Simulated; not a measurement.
Polarisability of neutral radium, [Rn] 7s2, at imaginary frequency. Calculated with a radial shooting solver on a logarithmic mesh with Libxc functionals: scalar-relativistic Kohn-Sham, LB94 model potential, spin-polarised, spherical densities, finite nucleus; Fermi nuclear charge, rms radius 5.7211 fm. Response by self-consistent Sternheimer equations with the Hartree and adiabatic LDA kernel, the relativistic mass of each level held fixed and spin-orbit coupling left out.

w (hartree),alpha1(iw) (bohr^3),alpha2(iw) (bohr^5)
0.00266,168.3,5073
0.0143,166.1,4936
0.0360,155.2,4324
0.0697,128.5,3225
0.118,91.07,2149
0.186,57.83,1346
0.280,35.64,801.8
0.413,22.39,459.7
0.605,14.30,255.8
0.892,8.941,137.4
1.35,5.255,69.46
2.12,2.832,31.68
3.59,1.342,12.26
6.94,0.4918,3.606
17.5,0.1115,0.6114

Static values: alpha1 = 168.4 bohr^3 (24.95 angstrom^3; uncoupled 284.9), alpha2 = 5078 bohr^5, alpha3 = 108500 bohr^7. C6 = 2903, C8 = 373700, triple-dipole C9 = 346100 atomic units. One-pole (London) frequency 4 C6 / (3 alpha1^2) = 0.137 hartree, against 0.223 for minus the highest occupied eigenvalue. Recommended static value: 246 bohr^3 (Schwerdtfeger and Nagle, 2023 table).

Time and hardware: the run behind this took 2.4 s of wall time on one thread (processor not recorded).
